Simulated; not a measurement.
Trial structure: W(O)2Cl, multiplicity 2.

```xyz
4

W      0.0919    -0.0362     0.0927
O      1.6494    -0.4747    -0.3760
O     -0.6966    -0.8295     1.3909
Cl    -1.0448     1.3404    -1.1076
```
Charge 0, spin multiplicity 2.

Calculation: PBE0/def2-TZVP with def2 ECPs, unrestricted.

After 7 energy evaluations the energy has fallen by 26.99 kJ/mol and the intended bonds are there, in a shape that is pyramidal, angles summing to 350°. The end point (Cs): minimum.

Final distances W1–O2 1.699 Å, W1–O3 1.699 Å, W1–Cl4 2.270 Å; angles at W1 110, 120, 120°.

No other multiplicity that converged ends lower. At the end point <S²> = 0.76. Spin–orbit coupling is left out, which matters for heavy atoms. Bonds are judged by distance (1.2 times the sum of covalent radii, 1.32 for bridging hydrogen, 1.5 where pieces are held stiffly; atoms across a flat four-ring of two O, N, S or halogen bridges, and doubly bridged s-block atoms, are not joined).
